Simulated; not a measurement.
Reactions of CH$_{5}$GaN$_{2}$ (`N=[CH][GaH][NH2]`).

Program: an electronic-structure code. Geometries: PBE0-D4/def2-TZVP. ΔE: electronic, gas phase. CCSD(T)/CBS is the MP2 limit (def2-TZVPP, def2-QZVPP) plus CCSD(T) − MP2 in def2-TZVPP, frozen cores. This one scheme is used for every species, atoms too. DFT in def2-TZVPP. Open shells (•) are unrestricted, without spin–orbit coupling. Spin–orbit coupling would lower the free atoms: a little for C; clearly for Ga. Elements past krypton have def2 core potentials. Bonds to Br, Ga, I, Se are less sure, by a few kJ/mol each and by 10 to 20 or more in all where they break to atoms, as the def2 sets lack core-valence functions. Scalar relativity is left out up to krypton. Each species was taken in one conformer, which may not be the lowest.

| reaction | PBE0-D4 (kJ/mol) | CCSD(T)/CBS(def2) (kJ/mol) |
| --- | --- | --- |
| `N=[CH][GaH][NH2]` → C• + Ga• + 5 H• + 2 N• | 2997 | 3010 |
| `N=[CH][GaH][NH2]` + HI → `N=CI` + `[NH2][GaH2]` | 14 | 22 |
| `N=[CH][GaH][NH2]` + `CNC=O` → `CN(C=N)C=O` + `[NH2][GaH2]` | -26 | -14 |
| `N=[CH][GaH][NH2]` + `[AlH3]` → `[NH2][GaH][AlH2]` + `C=N` | -47 | -38 |
| `N=[CH][GaH][NH2]` + NH₃ → `[NH2][GaH][NH2]` + `C=N` | -47 | -53 |
| `N=[CH][GaH][NH2]` + H₂O → `[NH2][GaH][OH]` + `C=N` | -69 | -71 |
| `N=[CH][GaH][NH2]` + H₂Se → `[NH2][GaH][SeH]` + `C=N` | -125 | -122 |
| `N=[CH][GaH][NH2]` + HBr → `[NH2][GaH][Br]` + `C=N` | -154 | -151 |
| `N=[CH][GaH][NH2]` + H₂ → `[NH2][GaH2]` + `C=N` | -37 | -32 |
| `N=[CH][GaH][NH2]` + H₂O → `N=[CH][GaH][OH]` + NH₃ | -12 | -8 |

Largest T1 diagnostic: 0.015, for `CN(C=N)C=O`.

Wall times of runs on species here (2 to 12 atoms): PBE0-D4/def2-TZVPP single point (19 runs), 0.05 to 3.6 s each on 2 to 4 threads; PBE0-D4/def2-TZVP vibrational analysis (18 runs), 0.15 s to 2.2 min each on 2 to 4 threads, plus one NVIDIA H100 GPU for one of the runs. They ran on various AMD EPYC and Arm Neoverse processors (where recorded). Some hosts and some GPUs were shared, so the times are rough. The program was a development build.
